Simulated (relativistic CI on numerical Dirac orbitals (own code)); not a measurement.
A reference radial Dirac CI calculation of Og⁺ gave the lowest total energy -54638.70764 Ha in 12 SCF steps, from this input:

```
atom Og  Z=118  charge=1  electrons=117
nucleus A=295  rms_radius_fm=6.1352
hamiltonian dirac-coulomb  breit=on  qed=on  c_scale=1
orbitals kli  potential=per-configuration
slater_scale 1
correlation none
mixing on
grid step=0.0125 r_max=161.8
scf mixing=0.4 start=green max_iterations=150 tolerance=2e-08 node_fill=0.05
configurations
  [Rn] 5f14 6d10 7s2 7p5
end
```

One setting was then changed (and the iteration limit cut to 78), and the output read:

```
SCF 1: [Rn] 5f14 6d10 7s2 7p5
 iter      energy (Ha)   residual   last orbital (Ha)
    1    -52216.789714   3.05e+00     -0.88073
    2    -52253.001456   1.46e+00     -0.60335
    3    -52258.839593   5.60e-01     -0.58233
    4    -52259.860228   4.61e-02     -0.61720
    5    -52259.857741   4.08e-02     -0.59929
    6    -52259.869283   1.01e-02     -0.60534
    7    -52259.872145   1.89e-03     -0.60888
    8    -52259.871768   2.99e-04     -0.60820
    9    -52259.871829   7.93e-05     -0.60823
   10    -52259.871842   8.69e-07     -0.60827
   11    -52259.871842   5.77e-07     -0.60827
   12    -52259.871842   3.80e-09     -0.60827
orbital energies (Ha): 6s -7.3415  6p1/2 -6.4218  6p3/2 -4.0532  6d3/2 -1.9246  6d5/2 -1.6654  7s -1.2327  7p1/2 -0.9257  7p3/2 -0.6083
configuration averages (Ha): Dirac-Coulomb, Breit, QED
  7p5                         -52259.871842   86.610849   48.108281
levels: no., configuration, term, J, E (cm-1), weight
   1 7p5                    2P*  3/2              0.0  1.00
   2 7p5                    2P*  1/2          76173.4  1.00
lowest total energy -52125.268403 Ha
end: converged
```

Task: Which setting was changed?
A. start potential
B. nuclear radius
C. SCF mixing
D. configuration list

Result: B. The nuclear radius 61.3519 fm. This setting is bad on purpose; its numbers may not be properties of the ion.
